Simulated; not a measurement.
Species: Sg11+. Configuration: [Rn] 5f9 (the NIST ground configuration). Method: non-relativistic Kohn-Sham, LB94 model potential, spin-polarised, spherical densities, point nucleus; open shells are filled with parallel spins first (spin-orbit coupling, left out, can overturn this in heavy ions); relativity is left out, which matters for an element this heavy; computed with a radial shooting solver on a logarithmic mesh with Libxc functionals.

Normalised radial functions P(r) = r R(r), r in bohr:

```
   r/bohr * 5f down, o 6s down (the largest magnitude, 1.28, reaches the edge; | marks zero, & curves that meet)
 0.001983                             * o
 0.002624                             * o
   0.0035                             *  o
 0.004668                             *  o
 0.006225                             *  o
 0.008237                             *  o
  0.01099                             *  o
  0.01465                             *o
  0.01954                            o*
  0.02586                          o  *
  0.03449                        o    |*
    0.046                        o    |*
  0.06135                            o|  *
  0.08118                             |   o *
   0.1083                             |      o  *
   0.1444                             |  o          *
   0.1926                       o     |               *
   0.2548                   o         |         *
   0.3399                          *  |o
   0.4533           *                 |            o
   0.6046  *                          |        o
      0.8    *             o          |
    1.067     o       *               |
    1.423          o           *      |
    1.898                     o     * |
    2.511                           o *
     3.35                             &
```

5f down: eigenvalue -245.24 eV, 1 radial node at r = 0.324 bohr, <r> = 0.742 bohr, 90 % of the charge inside 1.10 bohr. 6s down: eigenvalue -230.15 eV, 5 radial nodes at r = 0.0180, 0.0660, 0.160, 0.336, 0.692 bohr, <r> = 1.18 bohr, 90 % of the charge inside 1.64 bohr.

Time and hardware: the run behind this took 0.33 s on one thread (processor not recorded).
